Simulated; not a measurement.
Dynamic dipole polarisability and lines of the phosphorus ion P5+, [Ne]. Method: non-relativistic Kohn-Sham, exchange-only LDA, spin-polarised, spherical densities, point nucleus; computed with a radial shooting solver on a logarithmic mesh with Libxc functionals. Time-dependent linear response with the Hartree and adiabatic exchange-only LDA kernel, continuum included through the Sternheimer equations. Lines are the poles of the dipole polarisability below minus the highest occupied eigenvalue, found on a grid refined at the orbital gaps; the lowest seven at most are given, and weak or close lines can be missed. The first line takes the name of the lowest orbital gap if no other gap lies below it; otherwise a line is named after a gap within 0.6 % of it, if that gap stands alone.

| photon energy (eV) | alpha (bohr^3) |
|---|---|
| 0 | 0.1116 |
| 16.212 | 0.1125 |
| 35.667 | 0.1157 |
| 55.122 | 0.1223 |
| 74.576 | 0.1351 |
| 94.031 | 0.1569 |
| 113.49 | 0.2067 |
| 132.94 | 0.09766 |
| 152.39 | 0.8587 |
| 171.85 | 0.2809 |
| 191.30 | -0.1435 |

Lines (eV, oscillator strength): 128.93 (9.616 nm, 2p-3s), f = 0.198; 155.99 (7.948 nm, unassigned), f = 1.08; 165.45 (7.494 nm, 2p-4s), f = 0.0312; 174.93 (7.088 nm, 2p-4d), f = 0.377; 178.81 (6.934 nm, unassigned), f = 0.0101; 183.25 (6.766 nm, unassigned), f = 0.189. Higher lines, where found, are left out when the end of the mesh affects them. Those listed give 50 % of the static polarisability (sum of f/w^2). Orbital energy gaps for comparison: 2p-3s 128.45 eV; 2p-3d 154.30 eV; 2p-4s 165.31 eV; 2p-4d 174.18 eV; 2p-5s 178.75 eV.

Run time: the calculation behind this took 2.4 s of wall time on one thread (processor not recorded).
